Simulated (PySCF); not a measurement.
**H3NSi (charge 0, multiplicity 1)**

Level of theory: PySCF with B3LYP-D3(BJ)/def2-TZVP. In this run the bonds changed from the drawn structure [N][SiH3].

```json
{
 "HOMO": "-7.35 eV",
 "dipole_moment": "2.41 D",
 "LUMO": "-1.87 eV",
 "HOMO–LUMO gap": "5.49 eV",
 "total_energy": "-9416.96 eV",
 "cost": "roughly 7 core-seconds"
}
```

```xyz
5

N      0.7385     0.7252    -0.5780
Si    -0.2454    -0.3640     0.0465
H      0.9923     1.5676    -0.0773
H     -0.5580    -1.5564    -0.7572
H     -0.9274    -0.3724     1.3661
```
Charge 0, spin multiplicity 1.
